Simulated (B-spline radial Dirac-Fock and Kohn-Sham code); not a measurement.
# Ionisation of each subshell: Hs¹⁰⁴⁺

System: Hs¹⁰⁴⁺ in the configuration 1s2 2s2 (predicted ground configuration); nuclear rms radius 5.9666 fm (A = 269).

The run's input, task.json:

```json
{"items": [{
  "Z": 108,
  "q": 104,
  "cfg": [[1, 0, 2], [2, 0, 2]],
  "A": 269,
  "rrms": 5.9666,
  "do": ["binding"]
}]}
```

Run with: `python xray_run.py task.json out`

Model: Dirac-Fock ΔSCF + Breit + QED. Program: a B-spline atomic structure program. Correlation and solid-state effects are left out. Energies are counted from the vacuum level.

All terms are in eV, carry their sign (relaxation lowers the binding energy) and add up to the binding energy; ⟨r⟩ is the mean radius of the orbital in the initial state.

```tsv
subshell	−ε (Koopmans)	relaxation	Gaunt	retardation	QED	binding energy	⟨r⟩ (bohr)
K (1s)	191182.9	-9.31	-652.56	7.95	-468.15	190060.9	0.010
L1 (2s)	49213.1	-0.57	-89.22	8.00	-93.46	49037.8	0.042
```

For the deepest level, K (1s), the Breit terms make up -0.339 % of the binding energy, QED -0.246 % and orbital relaxation -0.005 %.

Values without a named source are computed, but for edge energies of neutral atoms, which are taken from tables.
